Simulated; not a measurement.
All-electron atom: Zn II in [Ar] 3d10 4s1.

Calculated with a radial shooting solver on a logarithmic mesh with Libxc functionals: scalar-relativistic Kohn-Sham, PBE, spin-polarised, spherical densities, finite nucleus; open shells are filled with parallel spins first; Fermi nuclear charge, rms radius 3.9283 fm.

Energy parts (eV):
total: -48862.325
kinetic: 49640.277
electron-nucleus: -117471.298
Hartree: 20909.282
exchange-correlation: -1940.586

Orbitals (lengths in bohr, moments of r in powers of bohr; <r^-3> diverges for s and p1/2):
| orbital | occ. | eigenvalue (eV) | <r^-3> | <r> | <r^4> | <r^2> |
|---|---|---|---|---|---|---|
| 1s up | 1 | -9535.322 | - | 0.05031 | 0.00002983 | 0.003405 |
| 1s down | 1 | -9535.277 | - | 0.05031 | 0.00002983 | 0.003405 |
| 2s up | 1 | -1167.778 | - | 0.2262 | 0.006326 | 0.06036 |
| 2s down | 1 | -1167.787 | - | 0.2262 | 0.006327 | 0.06036 |
| 2p up | 3 | -1013.508 | 794.7 | 0.1983 | 0.004689 | 0.04820 |
| 2p down | 3 | -1013.505 | 794.7 | 0.1983 | 0.004690 | 0.04820 |
| 3s up | 1 | -138.8658 | - | 0.6815 | 0.4712 | 0.5370 |
| 3s down | 1 | -138.8452 | - | 0.6811 | 0.4690 | 0.5362 |
| 3p up | 3 | -93.0631 | 102.5 | 0.7141 | 0.6471 | 0.6030 |
| 3p down | 3 | -93.0187 | 102.7 | 0.7132 | 0.6406 | 0.6010 |
| 3d up | 5 | -19.8245 | 9.446 | 0.9037 | 3.478 | 1.097 |
| 3d down | 5 | -19.6060 | 9.592 | 0.8900 | 3.167 | 1.056 |
| 4s up | 1 | -14.5211 | - | 2.389 | 70.97 | 6.564 |
| 4s down | 0 | -13.3271 | - | 2.389 | 71.47 | 6.572 |

The highest occupied level is 4s up at -14.521 eV. The electron density at the nucleus is 2.534e+04 e/bohr^3 (large components only). Summed over all electrons, <r^2> = 22.43 bohr^2, which gives a Langevin (diamagnetic) susceptibility term of -17.8 x 10^-6 cm^3/mol. For comparison, the ionisation energy in NIST's Atomic Spectra Database is 17.964 eV (measured). In exact Kohn-Sham theory the highest level is minus the ionisation energy, but local and semilocal functionals leave it too shallow, through self-interaction and a potential that decays too fast; potentials with the right tail come closer.

Timing: the calculation behind this took 0.16 s (wall time) on one thread (processor not recorded).
